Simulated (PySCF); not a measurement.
Mean polarisability (bohr³) of eight silicon and germanium compounds: PBE beside HF, computed with PySCF for isolated molecules in the bases named; differences from unrounded values. The eight are the first of their class met in an unordered collection, after screening for sound electronic states; none was chosen by its value. Each molecule has one DFT geometry for both levels.

| molecule | basis | HF | PBE | difference |
|---|---|---|---|---|
| C3H7NSi, SMILES N#CCC[SiH3] | def2-TZVP | 61.4 | 67.3 | 5.8 |
| F2H6Si3, SMILES F[Si](F)([SiH3])[SiH3] | def2-TZVP | 75.8 | 88.0 | 12.1 |
| Si(CF3)(H)2(Me) (C2H5F3Si), SMILES C([SiH2]C)(F)(F)F | def2-TZVP | 48.0 | 54.7 | 6.7 |
| C4H5ClSi, SMILES C(#C)[SiH2]C(Cl)=C | def2-TZVP | 79.7 | 86.2 | 6.5 |
| C4H9ClSi, SMILES [SiH3]C[C@@H]1C[C@@H]1Cl | def2-TZVP | 79.9 | 87.7 | 7.8 |
| Si(F)(Cl)(Me)2 (C2H6ClFSi), SMILES C[Si](C)(F)Cl | def2-TZVP | 54.6 | 61.1 | 6.5 |
| C2H5ClGe, SMILES C=[CH][GeH2][Cl] | def2-TZVP | 61.9 | 66.6 | 4.7 |
| CH5Cl2NSi, SMILES [Si](N)(Cl)(Cl)C | def2-TZVP | 61.5 | 68.8 | 7.3 |

PBE lies below HF in 0 and above it in 8 of the eight; the mean signed difference is 7.2 and the largest 12.1 bohr³.
